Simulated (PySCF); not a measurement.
## Computed properties of C5H5FSi, SMILES C#C[Si](C)(F)C#C

C5H5FSi, SMILES C#C[Si](C)(F)C#C. Geometry: ωB97X-D3(BJ)/def2-SVP. The values are those of a single conformer. All values are computed for the isolated molecule unless a solvent is named; none is compared with measurement here.

**Structure.** The optimised structure has Cs symmetry. All 30 harmonic modes at ωB97X-D3(BJ)/def2-SVP (PySCF) are real, so it is a minimum. With heavy atoms numbered as in [CH:1]#[C:2][Si:3]([CH3:4])([F:5])[C:6]#[CH:7], the shortest bond between them is C1–C2 at 1.214 Å and the longest Si3–C4 at 1.852 Å.

**Vibrations.** The strongest infrared lines (harmonic, unscaled, degenerate partners summed) lie at 826 cm⁻¹ (219 km/mol, H 56 %, C 22 %, Si 22 %), 921 cm⁻¹ (195 km/mol, Si 48 %, F 43 %), 804 cm⁻¹ (130 km/mol, H 41 %, Si 29 %, C 26 %). The softest mode is at 91 cm⁻¹ and the zero-point energy is 50.0 kcal/mol.

**Electronic structure.** r2SCAN/def2-TZVP (PySCF) places the frontier levels at -7.35 and -1.62 eV, a gap of 5.73 eV, and gives a dipole moment of 2.06 D and a mean polarisability of 76.5 bohr³. PBE/def2-TZVP (PySCF) at the same geometry gives -7.12 and -1.85 eV, so its gap is 0.46 eV narrower. An orbital gap is neither the optical nor the fundamental gap.

**Excitations.** TDDFT-M06-2X/def2-SVPD (PySCF) has S1 at 5.38 eV (230 nm, f = 0.000, dark); the most intense of the 10 singlets computed lies at 8.07 eV (f = 0.29). T1 (TDA) is at 5.03 eV. TDDFT-PBE/def2-SVPD (PySCF) puts S1 at 5.38 eV. No vertical singlet excitation falls in the visible range (under 3.1 eV).

**NMR.** GIAO shifts at HF/pcSseg-1 (PySCF) (non-relativistic, atoms alike by connectivity averaged): ¹³C from 3.2 to 109.3 ppm against TMS; ¹H from 0.8 to 3.2 ppm against TMS; ²⁹Si at -30.5 ppm against TMS; ¹⁹F at -133.9 ppm against CFCl3.

**Solvation.** SMD-M06-2X/6-31G* (PySCF) gives 0.2 kcal/mol in water, -3.1 kcal/mol in methanol, -1.7 kcal/mol in benzene (1 M in both phases, gas-phase geometry); of these solvents methanol holds the molecule best.
